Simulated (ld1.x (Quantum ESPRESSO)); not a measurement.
## Cm (Z = 96): TM pseudisation with LDA (PZ), scalar-relativistic reference atom.

```json
{
  "Element": "curium",
  "Generator": "ld1.x (Quantum ESPRESSO) 7.5",
  "Type": "norm-conserving Troullier–Martins (Kleinman–Bylander form)",
  "Functional": "LDA (PZ)",
  "Relativity": "scalar-relativistic",
  "Frozen core": "[Rn]",
  "Valence charge": "10",
  "Reference configuration": "5f7 6d1 7s1.5 7p0.5",
  "Partial waves": "7s (bound): rc 2.90 bohr; 6d (bound): rc 3.80 bohr; 5f (bound): rc 1.30 bohr; 7p (bound): rc 3.60 bohr",
  "Local potential": "the p channel",
  "Core correction": "a·sin(br)/r model core, default radius (core density twice the valence density)"
}
```

All-electron outer shells of the reference configuration (LDA (PZ), scalar-relativistic, ld1.x):

```csv
shell,level (eV),outermost node (bohr),outermost maximum (bohr)
6s,-57.10,0.71,1.23
6p,-26.91,0.82,1.49
5f,-7.73,0.40,0.91
7s,-5.24,1.60,3.19
6d,-2.81,0.98,2.25
7p,-1.58,2.05,4.70
```

What the tests gave:

- Cutoffs needed: 140 Ry and 160 Ry (the cutoffs (Ry, on a coarse ladder) from which the occupation-weighted sum of valence levels, in a spherical-Bessel basis at the reference potential, stays within 10 and 1 mRy of its value at 400 Ry)
- Ghost test: no extra level below or beside the all-electron valence levels (s, d, f, p tested) (spherical-Bessel basis up to 400 Ry, 20 bohr box)
- Largest excitation error: -460 meV (all-electron minus pseudo) for 5f6 6d2 7s1 7p0, out of 7 test configurations

Generation and tests took about 3.2 s on one core of a shared server CPU.
